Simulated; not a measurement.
Species: Rg. Configuration: [Rn] 5f14 6d9.75 7s1.25 (fractional occupations, a model configuration). All-electron calculation, Dirac Kohn-Sham, PBEsol, spin-unpolarised, spherical densities, finite nucleus; open shells fill j = l - 1/2 first; Fermi nuclear charge, rms radius 6.05 fm (estimated from 0.836 A^(1/3) + 0.57 fm). Program: a radial shooting solver on a logarithmic mesh with Libxc functionals.

Normalised radial functions P(r) = r R(r) (large component), r in bohr:

```
   r/bohr * 5f7/2, o 6p3/2, + 7s1/2 (the largest magnitude, 1.24, reaches the edge; | marks zero, & curves that meet)
 0.001187                             &+
 0.001648                             &+
 0.002269                             &+
  0.00315                             &+
 0.004339                             *&
 0.006023                             *&
 0.008294                             *+o
  0.01142                             &  o
  0.01586                            +*   o
  0.02184                           + *    o
  0.03031                           + *   o
  0.04174                            +|*o
  0.05795                           o | +*
   0.0798                       o     |  +  *
   0.1108                        o    |+         *
   0.1526                          +  |  o            *
   0.2101                          +  |        o    *
   0.2916                             | &*
   0.4016              *   o          |    +
   0.5575  *                  o     + |
   0.7678   *                 +       |         o
    1.066             *             + |                      o
    1.468                      *      |        +         o
    2.038                           * |        o      +
    2.806                             * o          +
    3.864                             &       +
    5.364                             &  +
    7.387                             &+
    10.26                             &
```

5f7/2: eigenvalue -60.007 eV, 1 radial node at r = 0.309 bohr, <r> = 0.741 bohr, 90 % of the charge inside 1.12 bohr. 6p3/2: eigenvalue -48.498 eV, 4 radial nodes at r = 0.0491, 0.136, 0.304, 0.653 bohr, <r> = 1.27 bohr, 90 % of the charge inside 1.81 bohr. 7s1/2: eigenvalue -8.553 eV, 6 radial nodes at r = 0.0104, 0.0456, 0.119, 0.256, 0.521, 1.13 bohr, <r> = 2.56 bohr, 90 % of the charge inside 3.78 bohr.

Cost: the calculation behind this took 0.22 s (wall time) on one thread (processor not recorded).
